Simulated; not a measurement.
nido-2-CB5H9 (Me for H, site b on B) (C2H11B5). Charge 0, multiplicity 1. Geometry PBE-D4/def2-SVP, basis def2-TZVP.

| run | HOMO (eV) | LUMO (eV) |
| --- | --- | --- |
| A | -7.08 | -1.53 |
| B | -8.19 | -0.63 |
| C | -7.28 | -1.32 |
| D | -10.77 | 1.51 |
| E | -7.97 | -0.81 |
| F | -10.44 | 1.45 |

LC-ωPBE has ω = 0.4 bohr⁻¹. B3LYP takes the VWN-RPA correlation.

The runs used B3LYP, LC-ωPBE, PBE, PBE0, r2SCAN, ωB97X-V. Estimate which is which.

A PBE (0 % exact exchange); B PBE0 (25 % exact exchange); C r2SCAN (0 % exact exchange); D LC-ωPBE (range-separated); E B3LYP (20 % exact exchange); F ωB97X-V (range-separated). Exact exchange lowers occupied and raises empty levels; among semilocal functionals meta-GGAs tend to open the gap a little, and such runs are hard to tell apart. The gap grows from 5.54 eV (PBE) to 12.28 eV (LC-ωPBE).

Run times: 6 timed runs behind this (inputs of 18 atoms) took 4.2 to 13 s of wall time each (median 4.7 s), on 4 threads of Arm Neoverse V1. The hosts were shared with other jobs. The program was a development build.
